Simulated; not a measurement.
The numbers below are computed, except where a source is named.
Q: Isoelectronic series with 27 electrons, all held in the configuration [Ar] 3d9, which need not be the ground one along the series. Level of theory: scalar-relativistic Kohn-Sham, PBEsol, spin-polarised, spherical densities, finite nucleus; open shells are filled with parallel spins first (spin-orbit coupling, left out, can overturn this in heavy ions); Fermi nuclear charge, rms radius of each element as measured or else 0.836 A^(1/3) + 0.57 fm (a radial shooting solver on a logarithmic mesh with Libxc functionals). Total energies (hartree) and orbital eigenvalues (eV) (* marks an orbital that is empty in some or all of the ions):

ion    E (hartree)     4s up*    3d down      3d up    3p down
Cf71+  -27940.5332  -5711.293  -8933.489  -8941.660  -9934.636
Es72+  -28631.3987  -5880.686  -9173.397  -9181.672  -10204.78
Fm73+  -29334.1808  -6053.473  -9416.588  -9424.968  -10479.09
Md74+  -30049.6256  -6229.820  -9663.065  -9671.549  -10757.59
No75+  -30777.7740  -6409.764  -9912.836  -9921.425  -11040.31
Lr76+  -31518.4114  -6593.295  -10165.91  -10174.61  -11327.29
Rf77+  -32272.7894  -6780.682  -10422.30  -10431.09  -11618.55
Db78+  -33040.7673  -6971.930  -10681.99  -10690.90  -11914.13
Sg79+  -33822.6765  -7167.138  -10945.01  -10954.02  -12214.06
Bh80+  -34618.8650  -7366.409  -11211.36  -11220.48  -12518.38
Hs81+  -35429.9642  -7569.903  -11481.05  -11490.27  -12827.12
Mt82+  -36254.8483  -7777.427  -11754.09  -11763.42  -13140.33
Ds83+  -37095.4573  -7989.409  -12030.48  -12039.92  -13458.04
Rg84+  -37952.6604  -8206.066  -12310.23  -12319.77  -13780.26
Fl87+  -40622.4258  -8884.192  -13169.72  -13179.58  -14774.54
Mc88+  -41547.7853  -9120.324  -13462.99  -13472.95  -15115.28
Lv89+  -42490.7340  -9361.539  -13759.66  -13769.73  -15460.76
Ts90+  -43453.1224  -9608.277  -14059.74  -14069.92  -15811.00
Og91+  -44435.0761  -9860.609  -14363.23  -14373.52  -16166.06

Estimate the row of Cn85+.

A: E (hartree) -38825.6362; 4s up* -8427.268; 3d down -12593.35; 3d up -12602.99; 3p down -14107.07.

Run times: 20 timed runs behind this took 0.18 to 0.22 s of wall time each (median 0.19 s), on one thread (processor not recorded).
